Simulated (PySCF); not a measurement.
Po+: ionisation energy

Po+ [Xe] 4f14 5d10 6s2 6p3 (4S) → Po(2+) [Xe] 4f14 5d10 6s2 6p2 (3P), as a difference of total energies. Computed with PySCF 2.14 in x2c-TZVPPall with one added diffuse shell each of s, p, d, f type (12s8p7d4f, 99 functions), with scalar relativity by spin-free X2C-1e. Correlated levels: valence and next inner shell: [Kr] 4d10 4f14 frozen. The calculations carry no spin-orbit coupling.

```tsv
method	ionisation energy (eV)
UHF	17.513
MP2 (valence and next inner shell)	18.063
SCS-MP2 (valence and next inner shell)	17.880
CCSD (valence and next inner shell)	17.946
CCSD(T) (valence and next inner shell)	17.973
```

How much does correlation contribute at CCSD(T) (valence and next inner shell)?

17.973 − (17.513) = 0.460 eV, measured against UHF.

Spin-orbit coupling is strong in these open shells (close to jj coupling). The scalar numbers leave it out and a first-order estimate fails, so it can dominate the gap to the real levels.

Errors of the correlated levels include the incompleteness of this basis and the frozen core.

For comparison: 19.3 ± 1.7 eV (semi-empirical (NIST evaluation); NIST Atomic Spectra Database, ionization energies).
